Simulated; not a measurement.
Neutral roentgenium, configuration [Rn] 5f14 6d10 7s1 (a chosen configuration; the ground configuration is not known).

Calculated with a radial shooting solver on a logarithmic mesh with Libxc functionals: scalar-relativistic Kohn-Sham, PBEsol, spin-polarised, spherical densities, finite nucleus; open shells are filled with parallel spins first (spin-orbit coupling, left out, can overturn this in heavy ions); Fermi nuclear charge, rms radius 6.05 fm (estimated from 0.836 A^(1/3) + 0.57 fm).

Energy parts (eV):
| part | energy |
|---|---|
| total | -1245492.36 |
| kinetic | 1634896.46 |
| electron-nucleus | -3307911.25 |
| Hartree | 445507.65 |
| exchange-correlation | -17985.22 |

Orbitals (lengths in bohr, moments of r in powers of bohr; r(90%) holds 90 % of the orbital's charge):
orbital  occ.  eigenvalue (eV)  r(90%)
1s up       1        -187422.0  0.0190
1s down     1        -187422.0  0.0190
2s up       1        -37975.32  0.0663
2s down     1        -37975.31  0.0663
2p up       3        -28728.89  0.0692
2p down     3        -28728.88  0.0692
3s up       1        -10144.54   0.161
3s down     1        -10144.54   0.161
3p up       3        -7674.365   0.178
3p down     3        -7674.358   0.178
3d up       5        -6142.890   0.169
3d down     5        -6142.884   0.169
4s up       1        -2874.800   0.333
4s down     1        -2874.791   0.333
4p up       3        -2075.192   0.376
4p down     3        -2075.181   0.376
4d up       5        -1492.488   0.397
4d down     5        -1492.477   0.397
4f up       7        -947.1132   0.390
4f down     7        -947.1023   0.390
5s up       1        -732.7094   0.648
5s down     1        -732.6961   0.648
5p up       3        -467.2081   0.754
5p down     3        -467.1912   0.754
5d up       5        -256.1882   0.868
5d down     5        -256.1641   0.868
5f up       7         -63.0888    1.10
5f down     7         -63.0600    1.10
6s up       1        -125.9382    1.34
6s down     1        -125.9119    1.34
6p up       3         -56.1869    1.72
6p down     3         -56.1150    1.71
6d up       5          -6.5661    2.89
6d down     5          -6.1861    2.87
7s up       1          -8.6589    3.78
7s down     0          -8.0251    3.81

The highest occupied level is 6d down at -6.186 eV. The configuration is held as typed, so some empty levels lie below it. The density falls to 0.001 e/bohr^3 at r = 4.34 bohr. Summed over all electrons, <r^2> = 78.07 bohr^2, which gives a Langevin (diamagnetic) susceptibility term of -61.8 x 10^-6 cm^3/mol. The spin density at the nucleus is 1432 e/bohr^3 (1s 4, 2s 1, 3s 0, 4s -0, 5s 0, 6s 1, 7s 1425). The electron density at the nucleus is 3.691e+07 e/bohr^3 (large components only). Spin moment in Bohr magnetons: 1.

Cost: the run behind this needed 0.35 s on one thread (processor not recorded).
